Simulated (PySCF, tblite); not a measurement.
C₅H₈Ge₂O₂.
Numbering: `[CH3:1][GeH2:2][GeH2:3][C:4]#[C:5][C:6](=[O:7])[CH:8]=[O:9]` (hydrogens: H10, H11, H12 on C1; H13, H14 on Ge2; H15, H16 on Ge3; H17 on C8)

Jobs on this species (17 atoms, 118 electrons) with PySCF (density fitting) and tblite. Hardware of each: Intel Xeon at 2.50 GHz, one thread (shared host). Times come from a shared host and carry two figures at best.

```json
{"level and settings": "PBE0/pcSseg-1", "work": "shieldings, charges and field gradients", "basis functions": "241", "SCF cycles": "?", "wall time": "?"}
{"level and settings": "GFN2-xTB", "work": "L-BFGS relaxation", "basis functions": "–", "SCF cycles": "–", "wall time": "–"}
{"level and settings": "GFN2-xTB", "work": "Hessian by finite differences", "basis functions": "–", "SCF cycles": "–", "wall time": "–"}
```

Question: Fill in the missing figures.

Answer: 
- PBE0/pcSseg-1; shieldings, charges and field gradients: 2.9 min, 14 SCF cycles
